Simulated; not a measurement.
Results of a calculation; reference values are marked as such.
Q: Ionisation of At, [Hg] 6p5, to At+, [Hg] 6p4, under several functionals. Dirac Kohn-Sham, spin-unpolarised, spherical densities, finite nucleus; open shells fill j = l - 1/2 first; a radial shooting solver on a logarithmic mesh with Libxc functionals. The NIST Atomic Spectra Database gives 9.318 eV (measured). Rank these functionals by the error of their Delta-SCF ionisation energy: HCTH/407; BP86; OLYP; revPBE.

A: From best to worst: OLYP 9.275 eV (-0.043); revPBE 9.405 eV (+0.088); HCTH/407 9.578 eV (+0.260); BP86 9.591 eV (+0.274). Spin polarisation and multiplet splitting are left out, so open shells lie too high by an amount that depends on their filling.

Beside tabulated values, note that spin-unpolarised runs miss the spin-polarisation part of the exchange energy of open shells.

Run times: 8 timed runs behind this needed 0.12 to 0.15 s of wall time each (median 0.13 s), on one thread (processor not recorded).
